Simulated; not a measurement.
Values are calculated unless marked as measured or tabulated.
The astatine ion At2+ inside a hard spherical wall (all orbitals vanish at R), configuration held at [Hg] 6p3 and not refilled when levels cross. Code: a radial shooting solver on a logarithmic mesh with Libxc functionals. Model: scalar-relativistic Kohn-Sham, LDA (Slater exchange, Perdew-Wang correlation), spin-polarised, spherical densities, finite nucleus; open shells are filled with parallel spins first (spin-orbit coupling, left out, can overturn this in heavy ions); Fermi nuclear charge, rms radius 5.5391 fm. Eigenvalues in eV for spin up, with the zero of energy where the potential of the charges vanishes at infinity; a dash marks a level that is unbound or too diffuse for the functional's potential to be trusted. A positive occupied level is held by the wall or, in an anion where self-interaction has pushed it up, behind a barrier. The pressure on the wall is -dE/dV.

R (bohr) = free: E (hartree) -22846.9634; kinetic (hartree) 26075.186; e(5p) -136.10; e(5d) -58.923; e(6s) -38.254; e(6p) -24.122; e(7s, empty) -11.450; e(6d, empty) -10.705; pressure (GPa) 0
R (bohr) = 12: E (hartree) -22846.9634; kinetic (hartree) 26075.186; e(5p) -136.10; e(5d) -58.923; e(6s) -38.254; e(6p) -24.122; e(7s, empty) -11.449; e(6d, empty) -10.705; pressure (GPa) < 0.0001
R (bohr) = 10: E (hartree) -22846.9634; kinetic (hartree) 26075.186; e(5p) -136.10; e(5d) -58.923; e(6s) -38.254; e(6p) -24.122; e(7s, empty) -11.435; e(6d, empty) -10.700; pressure (GPa) < 0.0001
R (bohr) = 8: E (hartree) -22846.9634; kinetic (hartree) 26075.187; e(5p) -136.10; e(5d) -58.920; e(6s) -38.252; e(6p) -24.120; e(7s, empty) -11.258; e(6d, empty) -10.632; pressure (GPa) 0.00375
R (bohr) = 3.5: E (hartree) -22846.3902; kinetic (hartree) 26078.717; e(5p) -130.62; e(5d) -53.788; e(6s) -33.361; e(6p) -16.921; e(7s, empty) 23.024; e(6d, empty) 5.949; pressure (GPa) 217
R (bohr) = 2.5: E (hartree) -22842.3234; kinetic (hartree) 26097.547; e(5p) -114.99; e(5d) -38.986; e(6s) -11.217; e(6p) 14.449; e(7s, empty) 116.55; e(6d, empty) 55.295; pressure (GPa) 3920
R (bohr) = 1.5: E (hartree) -22783.9183; kinetic (hartree) 26310.208; e(5p) -23.727; e(5d) 66.537; e(6s) 215.08; e(6p) 286.24; e(7s, empty) 685.64; e(6d, empty) 377.90; pressure (GPa) 202000

Time and hardware: 7 timed runs behind this took 0.22 to 0.25 s of wall time each (median 0.24 s), on one thread (processor not recorded).
